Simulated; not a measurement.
Species: Cf III. Configuration: [Rn] 5f10.

Calculated with a radial shooting solver on a logarithmic mesh with Libxc functionals: Dirac Kohn-Sham, Wu-Cohen GGA, spin-unpolarised, spherical densities, finite nucleus; open shells fill j = l - 1/2 first; Fermi nuclear charge, rms radius 5.84 fm (estimated from 0.836 A^(1/3) + 0.57 fm).

Energy parts (eV):
part                       energy
total                  -899963.88
kinetic                1142220.74
electron-nucleus      -2359025.85
Hartree                 331455.92
exchange-correlation    -14614.69

Orbitals (lengths in bohr, moments of r in powers of bohr; <r^-3> diverges for s and p1/2; r(max) is where P^2 peaks; r(90%) holds 90 % of the orbital's charge):
| orbital | occ. | eigenvalue (eV) | <r^-3> | r(max) | <r^4> | r(90%) |
|---|---|---|---|---|---|---|
| 1s1/2 | 2 | -135110.5 | - | 0.007215 | 1.392e-07 | 0.0231 |
| 2s1/2 | 2 | -25870.11 | - | 0.04398 | 0.00001825 | 0.0814 |
| 2p1/2 | 2 | -25040.06 | - | 0.03075 | 0.00001018 | 0.0700 |
| 2p3/2 | 4 | -19773.95 | 44570 | 0.04050 | 0.00002157 | 0.0847 |
| 3s1/2 | 2 | -6669.563 | - | 0.1246 | 0.0006476 | 0.198 |
| 3p1/2 | 2 | -6281.789 | - | 0.1148 | 0.0005408 | 0.190 |
| 3p3/2 | 4 | -5048.471 | 11370 | 0.1340 | 0.0009324 | 0.217 |
| 3d3/2 | 4 | -4433.288 | 2037 | 0.1025 | 0.0005801 | 0.193 |
| 3d5/2 | 6 | -4192.646 | 1506 | 0.1075 | 0.0006749 | 0.201 |
| 4s1/2 | 2 | -1769.281 | - | 0.2764 | 0.01273 | 0.414 |
| 4p1/2 | 2 | -1589.333 | - | 0.2716 | 0.01272 | 0.415 |
| 4p3/2 | 4 | -1257.633 | 3107 | 0.3081 | 0.02066 | 0.468 |
| 4d3/2 | 4 | -971.6865 | 529.7 | 0.2949 | 0.02087 | 0.471 |
| 4d5/2 | 6 | -912.1505 | 380.3 | 0.3051 | 0.02375 | 0.486 |
| 4f5/2 | 6 | -535.3875 | 97.58 | 0.2556 | 0.02275 | 0.482 |
| 4f7/2 | 8 | -519.0727 | 90.51 | 0.2600 | 0.02419 | 0.489 |
| 5s1/2 | 2 | -413.0602 | - | 0.5648 | 0.2122 | 0.832 |
| 5p1/2 | 2 | -339.5365 | - | 0.5770 | 0.2468 | 0.866 |
| 5p3/2 | 4 | -255.1830 | 785.4 | 0.6504 | 0.4068 | 0.980 |
| 5d3/2 | 4 | -147.2087 | 113.8 | 0.6916 | 0.6431 | 1.10 |
| 5d5/2 | 6 | -134.6852 | 80.14 | 0.7149 | 0.7461 | 1.14 |
| 6s1/2 | 2 | -70.0018 | - | 1.191 | 5.279 | 1.86 |
| 6p1/2 | 2 | -48.4059 | - | 1.293 | 8.576 | 2.11 |
| 6p3/2 | 4 | -35.4352 | 112.1 | 1.509 | 16.93 | 2.50 |
| 5f5/2 | 6 | -18.8927 | 10.27 | 0.8648 | 6.396 | 1.89 |
| 5f7/2 | 4 | -17.2728 | 9.153 | 0.8834 | 7.722 | 1.97 |

The highest occupied level is 5f7/2 at -17.273 eV. The density falls to 0.001 e/bohr^3 at r = 3.59 bohr. Summed over all electrons, <r^2> = 54.07 bohr^2, which gives a Langevin (diamagnetic) susceptibility term of -42.8 x 10^-6 cm^3/mol. The electron density at the nucleus is 1.027e+07 e/bohr^3.

The run behind this took 0.19 s on one thread of Arm Neoverse V2. The host was shared with other jobs, which can slow a run.
